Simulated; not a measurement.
Z-matrix (Å, degrees):
```
C
O 1 1.404
H 1 1.092 2 108.5
H 1 1.096 2 111.9 3 119.2
H 1 1.098 2 112.0 3 -119.1
Si 2 1.656 1 124.0 3 -178.0
C 6 1.868 2 110.3 1 50.4
C 6 1.855 2 105.8 1 171.5
C 6 1.886 2 108.2 1 -67.8
H 7 1.093 6 111.0 2 56.5
H 7 1.094 6 110.3 2 175.8
H 7 1.093 6 112.1 2 -64.6
H 8 1.093 6 111.1 2 175.7
H 8 1.092 6 110.8 2 55.7
H 8 1.093 6 110.4 2 -64.2
Si 9 1.842 6 116.4 2 -77.2
H 9 1.095 6 109.8 2 160.3
H 9 1.096 6 108.0 2 44.8
Cl 16 2.059 9 109.6 6 157.5
Cl 16 2.042 9 109.8 6 -83.6
O 16 1.620 9 115.2 6 34.8
C 21 1.414 16 126.9 9 68.3
H 22 1.094 21 111.2 16 44.9
H 22 1.093 21 110.3 16 -77.2
H 22 1.091 21 107.8 16 164.0
```

Charge 0, multiplicity 1.

Q: List the r2SCAN/def2-TZVPP orbital energies in eV (the Gaussian-basis code of the program). (Estimate.)

A: the program gave: Occupied: -2753.24, -2753.20, -1792.98, -1791.17, -516.08, -515.70, -274.50, -274.47, -272.77, -272.60, -272.42, -254.65, -254.60, -193.18, -193.13, -193.05, -193.04, -193.01, -193.00, -143.16, -141.51, -98.09, -98.04, -97.97, -96.42, -96.36, -96.34, -27.05, -26.68, -21.76, -21.12, -18.93, -18.16, -17.96, -17.90, -17.65, -13.63, -13.18, -11.96, -11.83, -11.69, -11.53, -11.41, -11.15, -10.59, -10.50, -10.31, -10.13, -9.95, -9.86, -9.63, -8.73, -8.62, -8.25, -8.13, -8.00, -7.87, -7.65, -7.37, -7.27, -6.82. Lowest empty: 0.41, 0.44, 0.82, 1.00, 1.11, 1.43, 1.67, 1.89.
